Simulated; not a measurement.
Species: Mg. Configuration: [Ne] 3s2 (the NIST ground configuration). Method: Dirac Kohn-Sham, AM05, spin-unpolarised, spherical densities, point nucleus; computed with a radial shooting solver on a logarithmic mesh with Libxc functionals.

Normalised radial functions P(r) = r R(r) (large component), r in bohr:

```
   r/bohr * 2p1/2 (the largest magnitude, 1.15, reaches the edge; | marks zero)
 0.005458 *
 0.006203 *
 0.007107 *
 0.008077 *
  0.00918 *
  0.01052 *
  0.01195 *
   0.0137 *
  0.01557 |*
  0.01783 |*
  0.02027 |*
  0.02304 |*
  0.02639 | *
     0.03 | *
  0.03437 | *
  0.03906 |  *
  0.04439 |   *
  0.05086 |    *
  0.05781 |     *
  0.06623 |       *
  0.07527 |        *
  0.08555 |          *
  0.09801 |             *
   0.1114 |                *
   0.1276 |                   *
   0.1451 |                       *
   0.1662 |                           *
   0.1889 |                               *
   0.2147 |                                    *
   0.2459 |                                        *
   0.2795 |                                            *
   0.3202 |                                                *
    0.364 |                                                   *
   0.4137 |                                                     *
   0.4739 |                                                      *
   0.5387 |                                                     *
   0.6171 |                                                   *
   0.7014 |                                                *
   0.8036 |                                           *
   0.9133 |                                      *
    1.038 |                                *
    1.189 |                         *
    1.352 |                    *
    1.549 |              *
     1.76 |          *
        2 |      *
    2.292 |   *
    2.605 | *
    2.984 |*
    3.392 |*
    3.855 *
    4.416 *
    5.019 *
    5.751 *
    6.536 *
    7.488 *
    8.511 *
    9.673 *
    11.08 *
     12.6 *
    14.43 *
     16.4 *
```

2p1/2: eigenvalue -46.750 eV, 0 radial nodes, <r> = 0.688 bohr, 90 % of the charge inside 1.18 bohr.

Cost: the run behind this needed 0.12 s of wall time on one thread of Arm Neoverse N1. The host was shared with other jobs.
